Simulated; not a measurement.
Cost and result for the atomization energy of C$_{3}$H$_{7}$FOSi, SMILES `C[Si]1(F)CCO1` (13 atoms, 13 bonds).

```xyz
13

C     0.9485    1.6911   -0.7222
Si    0.5861    0.2114    0.3188
F     1.5311    0.3151    1.6031
C    -1.1343   -0.4066    0.6793
C    -0.6254   -1.6518   -0.0798
O     0.7224   -1.2507   -0.4435
H     0.8001    2.6141   -0.1568
H     0.3050    1.7130   -1.6040
H     1.9887    1.6657   -1.0583
H    -1.3877   -0.5875    1.7228
H    -1.9603    0.1065    0.1883
H    -1.1927   -1.8698   -0.9871
H    -0.5816   -2.5506    0.5394
```

Charge 0, multiplicity 1. The structure was optimised at the PBE0-D4/def2-TZVP level. Program: an electronic-structure code. All runs use 2 threads of an AMD EPYC 7R13 on a shared host and a share of an NVIDIA H100 80 GB. Times are those of one run each, without the atoms' runs, and a repeat can differ threefold. Electronic energies, without spin–orbit coupling; frozen cores. CCSD(T)/CBS adds CCSD(T) − MP2 in def2-TZVPP to the MP2 limit, and its time is that of the two runs behind it. T1 = 0.011. B3LYP takes the VWN-RPA correlation (the form of Gaussian; ORCA's B3LYP/G).

CCSD(T)/CBS is a level of theory with its own doubt, some kJ/mol a heavy atom from the limit and from the frozen cores, so smaller differences don't rank the functionals.

```
                             level  functions  wall time  atomization (kcal/mol)  difference from CCSD(T)/CBS  per bond
   PBE-D4/def2-TZVPP (with forces)        295        2 s                  1297.9                         21.3       1.6
 B3LYP-D4/def2-TZVPP (with forces)        295        2 s                  1270.6                         -6.0      -0.5
                PBE0-D4/def2-TZVPP        295      2.2 s                  1277.2                          0.6       0.0
r2SCAN-D4/def2-TZVPP (with forces)        295      2.5 s                  1279.3                          2.7       0.2
                ωB97X-V/def2-TZVPP        295      2.9 s                  1278.9                          2.3       0.2
                 B2PLYP/def2-TZVPP        295      3.1 s                  1261.5                        -15.1      -1.2
                    MP2/def2-QZVPP        565      4.4 s                  1289.9                         13.3       1.0
  ωB97M-V/def2-TZVPP (with forces)        295      5.5 s                  1279.7                          3.1       0.2
                CCSD(T)/def2-TZVPP        295        6 s                  1244.7                        -31.9      -2.5
                 CCSD(T)/CBS(def2)          –       10 s                  1276.6                          0.0       0.0
```

In def2-TZVPP, CCSD(T) changes the Hartree–Fock value by +299.1 kcal/mol (the triples alone add +17.8 kcal/mol) and MP2 changes it by +325.3 kcal/mol; breaking electron pairs costs correlation energy, which Hartree–Fock lacks. From PBE to PBE0 (25 % exact exchange), in def2-TZVPP and without D4, the atomization energy moves by −19.7 kcal/mol: exact exchange takes away binding that semilocal exchange gives to molecules. The D4 term adds +10.3 kcal/mol with B3LYP and +5.4 kcal/mol with PBE0; it sums over pairs of atoms, weighted by their polarisabilities, and B3LYP, whose exchange is more repulsive, gets the larger term.
